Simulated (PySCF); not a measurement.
C2H5Be, charge +1, triplet, geometry from GFN2-xTB of the parent state (such geometries of metal compounds can be far from the true shape) (a state made from the parent by changing its charge; the spin is typed, not shown lowest); B3LYP/cc-pVDZ (PySCF).

Input for PySCF:
```python
from pyscf import gto, scf, dft

mol = gto.M(
    atom='''
Be    0.859337    1.272339    0.932752
C     0.560763   -0.250559    0.142332
C    -0.843514   -0.222504   -0.472719
H     0.610207   -1.118816    0.809056
H     1.267254   -0.484044   -0.662149
H    -0.937561    0.579632   -1.204972
H    -1.605618   -0.065777    0.290887
H    -1.075126   -1.161975   -0.981506
''',
    basis='cc-pvdz',
    charge=1,
    spin=2,
    verbose=3,
)

mf = dft.ROKS(mol)
mf.xc = 'b3lyp'
mf.kernel()
mf.analyze()
```

It wrote (shortened):

```
converged SCF energy = -93.5248006471535
**** MO energy ****
                Roothaan           | alpha              | beta
MO #1   energy= -10.4629479534456  | -10.4672053872104  | -10.4586905197161  occ= 2
MO #2   energy= -10.4345913055143  | -10.435523994433   | -10.4336586165952  occ= 2
MO #3   energy= -4.35350023580602  | -4.3613511047828   | -4.34564936680236  occ= 2
MO #4   energy= -1.0179550027146   | -1.02820715114371  | -1.00770288059394  occ= 2
MO #5   energy= -0.865007687721662 | -0.876744973813385 | -0.853270401817201 occ= 2
MO #6   energy= -0.695120864382601 | -0.699538527375288 | -0.690703201389903 occ= 2
MO #7   energy= -0.681878178582929 | -0.700325363436855 | -0.663431151475839 occ= 2
MO #8   energy= -0.623054657003391 | -0.628059827413296 | -0.618049474192279 occ= 2
MO #9   energy= -0.593781266428998 | -0.597264305012779 | -0.590298227845222 occ= 2
MO #10  energy= -0.540612494938599 | -0.60525679041621  | -0.475967982347494 occ= 1
MO #11  energy= -0.3348786173964   | -0.413646553866135 | -0.256110668194227 occ= 1
MO #12  energy= -0.240538051309044 | -0.261329666845834 | -0.219746450365375 occ= 0
MO #13  energy= -0.240017651738453 | -0.26158067290785  | -0.218454630569067 occ= 0
MO #14  energy= -0.137531454893879 | -0.143206421172749 | -0.131856454753517 occ= 0
MO #15  energy= -0.0960129578267588 | -0.0989063326031233 | -0.0931195830503908 occ= 0
MO #16  energy= -0.0828908401126589 | -0.0856037520323618 | -0.080177932004493 occ= 0
MO #17  energy= -0.071071145935802 | -0.0781259422181336 | -0.0640163494927109 occ= 0
MO #18  energy= -0.0427035148331156 | -0.0450491481542109 | -0.0403578815120146 occ= 0
MO #19  energy= -0.0364369402738016 | -0.0436244133086569 | -0.0292494613984135 occ= 0
 ** Mulliken atomic charges  **
charge of    0Be =      0.87177
charge of    1C =     -0.51410
charge of    2C =     -0.26310
charge of    3H =      0.18247
charge of    4H =      0.18247
charge of    5H =      0.15541
charge of    6H =      0.15541
charge of    7H =      0.22966

WARN: System has nonzero charge 1; the dipole moment is origin-dependent.
Location of origin: [0. 0. 0.]

Dipole moment(X, Y, Z, Debye):  1.11655,  0.13544,  0.55708
```
